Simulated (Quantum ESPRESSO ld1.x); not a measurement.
These are the eigenvalues of the occupied orbitals of an atom or ion with whole-number occupations (Ry). Method: scalar-relativistic Kohn-Sham, LDA (Slater exchange, VWN5 correlation), spin-polarised, spherical densities, point nucleus; computed with ld1.x of Quantum ESPRESSO 7.5.

orbital  eigenvalue
1s up      -11337.5
1s down    -11337.5
2s up      -2219.33
2s down    -2219.33
2p up      -1752.11
2p down    -1752.11
3s up      -580.501
3s down    -580.500
3p up      -454.239
3p down    -454.239
3d up      -364.810
3d down    -364.810
4s up      -158.034
4s down    -158.033
4p up      -117.080
4p down    -117.079
4d up      -83.0203
4d down    -83.0197
4f up      -49.2203
4f down    -49.2197
5s up      -37.9677
5s down    -37.9670
5p up      -24.6831
5p down    -24.6823
5d up      -12.8326
5d down    -12.8313
6s up      -6.47133
6s down    -6.46687
6p up      -3.42624
6p down    -3.41288
5f up      -2.09423
5f down    -2.08984
7s up      -1.39782

Which element is it, and in what charge state? The configuration may be excited. Open shells, if any, are filled with parallel spins first.

Answer. Z = 103, lawrencium, charge +2: Lr2+ in [Rn] 5f14 7s1. The list shows which subshells hold electrons but not how many an open one holds; the 1s level, -5668.8 hartree, gives Z - s = 106.5 by -(Z - s)^2/2, which with screening and relativity narrows Z to a few neighbours, and the depths of the outer levels then fix element, charge and occupations together.

Run time: the run behind this took 1.7 s on one thread (processor not recorded).
